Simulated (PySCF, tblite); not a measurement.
Isomers of [C7H16OP]+ (charge +1), one GFN2-xTB conformer each. Single-point energies are computed at PBE0/pcSseg-1 (PySCF, gas phase, no added dispersion term), electronic only.

```csv
SMILES,GFN2-xTB relative energy (kJ/mol)
CC(C)[PH+]1CCOCC1,2.6
C/C=C/[P@@H+](C)CCOC,66.2
CCC[PH+]1CCOCC1,7.0
CO[C@@H]1CC[C@H](C)[P@@H+]1C,0.0
C=CC[P@H+](C)CCCO,74.5
C/C=C/[P@@H+](C)CCCO,44.8
```

Conformers: `[CH3:1][CH:2]([CH3:3])[PH+:4]1[CH2:5][CH2:6][O:7][CH2:8][CH2:9]1` (charge +1) with C1–C2–P4–C5 180°, C2–P4–C5–C6 -177°, P4–C5–C6–O7 -2°, C5–C6–O7–C8 76°, C6–O7–C8–C9 -77°; `[CH3:1]/[CH:2]=[CH:3]/[P@@H+:4]([CH3:5])[CH2:6][CH2:7][O:8][CH3:9]` (charge +1) with C2–C3–P4–C5 121°, C3–P4–C6–C7 61°, P4–C6–C7–O8 22°, C6–C7–O8–C9 -176°; `[CH3:1][CH2:2][CH2:3][PH+:4]1[CH2:5][CH2:6][O:7][CH2:8][CH2:9]1` (charge +1) with C1–C2–C3–P4 -56°, C2–C3–P4–C5 -171°, C3–P4–C5–C6 170°, P4–C5–C6–O7 -58°, C5–C6–O7–C8 72°, C6–O7–C8–C9 -72°; `[CH3:1][O:2][C@@H:3]1[CH2:4][CH2:5][C@H:6]([CH3:7])[P@@H+:8]1[CH3:9]` (charge +1) with C1–O2–C3–C4 -78°, O2–C3–C4–C5 -68°, C3–C4–C5–C6 -53°, C4–C5–C6–C7 162°, C5–C6–P8–C9 107°; `[CH2:1]=[CH:2][CH2:3][P@H+:4]([CH3:5])[CH2:6][CH2:7][CH2:8][OH:9]` (charge +1) with C1–C2–C3–P4 80°, C2–C3–P4–C5 -174°, C3–P4–C6–C7 -158°, P4–C6–C7–C8 -43°, C6–C7–C8–O9 56°; `[CH3:1]/[CH:2]=[CH:3]/[P@@H+:4]([CH3:5])[CH2:6][CH2:7][CH2:8][OH:9]` (charge +1) with C2–C3–P4–C5 110°, C3–P4–C6–C7 61°, P4–C6–C7–C8 46°, C6–C7–C8–O9 -57°, C7–C8–O9–H -91°.

Q: What does PBE0/pcSseg-1 give for the same structures?

A: 
| SMILES | PBE0/pcSseg-1 E (Eh) | PBE0/pcSseg-1 (kJ/mol) | GFN2-xTB (kJ/mol) | point group |
| --- | --- | --- | --- | --- |
| CCC[PH+]1CCOCC1 | -692.11295 | 0.0 | 7.0 | C1 |
| CO[C@@H]1CC[C@H](C)[P@@H+]1C | -692.10968 | 8.6 | 0.0 | C1 |
| CC(C)[PH+]1CCOCC1 | -692.10692 | 15.8 | 2.6 | near Cs |
| C/C=C/[P@@H+](C)CCCO | -692.10152 | 30.0 | 44.8 | C1 |
| C=CC[P@H+](C)CCCO | -692.09345 | 51.2 | 74.5 | C1 |
| C/C=C/[P@@H+](C)CCOC | -692.08669 | 68.9 | 66.2 | C1 |

GFN2-xTB puts CO[C@@H]1CC[C@H](C)[P@@H+]1C lowest instead; measured from each level's own lowest isomer, the values differ by up to 23.3 kJ/mol (C=CC[P@H+](C)CCCO: 74.5 against 51.2). Neighbours under 21 kJ/mol apart (CCC[PH+]1CCOCC1 and CO[C@@H]1CC[C@H](C)[P@@H+]1C; CO[C@@H]1CC[C@H](C)[P@@H+]1C and CC(C)[PH+]1CCOCC1; CC(C)[PH+]1CCOCC1 and C/C=C/[P@@H+](C)CCCO; C=CC[P@H+](C)CCCO and C/C=C/[P@@H+](C)CCOC) can change places with a better method, another conformer or zero-point energy.

Q: Which frontier levels and rotational constants go with these structures?

A: 
| SMILES | HOMO (eV, PBE0/pcSseg-1) | LUMO (eV) | A, B, C (MHz) |
| --- | --- | --- | --- |
| CCC[PH+]1CCOCC1 | -11.86 | -3.80 | 2865, 794.4, 695.9 |
| CO[C@@H]1CC[C@H](C)[P@@H+]1C | -11.83 | -3.95 | 1908, 1147, 898.7 |
| CC(C)[PH+]1CCOCC1 | -12.20 | -3.52 | 2571, 946.5, 758.7 |
| C/C=C/[P@@H+](C)CCCO | -11.80 | -4.64 | 1633, 983.9, 710.5 |
| C=CC[P@H+](C)CCCO | -11.36 | -3.92 | 2112, 848.5, 734.7 |
| C/C=C/[P@@H+](C)CCOC | -11.57 | -4.67 | 1328, 1177, 701.7 |

Q: What happens when harmonic zero-point energies from GFN2-xTB frequencies are added?

A: 
```json
{"SMILES": "CCC[PH+]1CCOCC1", "ZPE (kJ/mol)": "568.1", "electronic (kJ/mol)": "0.0", "with ZPE (kJ/mol)": "0.0"}
{"SMILES": "CO[C@@H]1CC[C@H](C)[P@@H+]1C", "ZPE (kJ/mol)": "564.6", "electronic (kJ/mol)": "8.6", "with ZPE (kJ/mol)": "5.0"}
{"SMILES": "CC(C)[PH+]1CCOCC1", "ZPE (kJ/mol)": "567.7", "electronic (kJ/mol)": "15.8", "with ZPE (kJ/mol)": "15.4"}
{"SMILES": "C/C=C/[P@@H+](C)CCCO", "ZPE (kJ/mol)": "559.3", "electronic (kJ/mol)": "30.0", "with ZPE (kJ/mol)": "21.2"}
{"SMILES": "C=CC[P@H+](C)CCCO", "ZPE (kJ/mol)": "559.2", "electronic (kJ/mol)": "51.2", "with ZPE (kJ/mol)": "42.2"}
{"SMILES": "C/C=C/[P@@H+](C)CCOC", "ZPE (kJ/mol)": "556.0", "electronic (kJ/mol)": "68.9", "with ZPE (kJ/mol)": "56.8"}
```

The zero-point energies span 12.1 kJ/mol. The order is unchanged.

Q: As an exercise, what shares would exp(−E/RT) give at 1000 K from these electronic energies alone (no entropy, no degeneracies)?

A: RT = 8.314 kJ/mol: CCC[PH+]1CCOCC1 65.1 %, CO[C@@H]1CC[C@H](C)[P@@H+]1C 23.2 %, CC(C)[PH+]1CCOCC1 9.7 %, C/C=C/[P@@H+](C)CCCO 1.8 %, C=CC[P@H+](C)CCCO 0.1 %, C/C=C/[P@@H+](C)CCOC under 0.1 %.

Wall-clock times with 25 atoms in the input, where recorded: PBE0/pcSseg-1 NMR shielding in PySCF (6 runs), 54 s to 3.2 min each. They ran on one thread of various Arm Neoverse and Intel Xeon processors (where recorded). Some hosts were shared with other jobs.
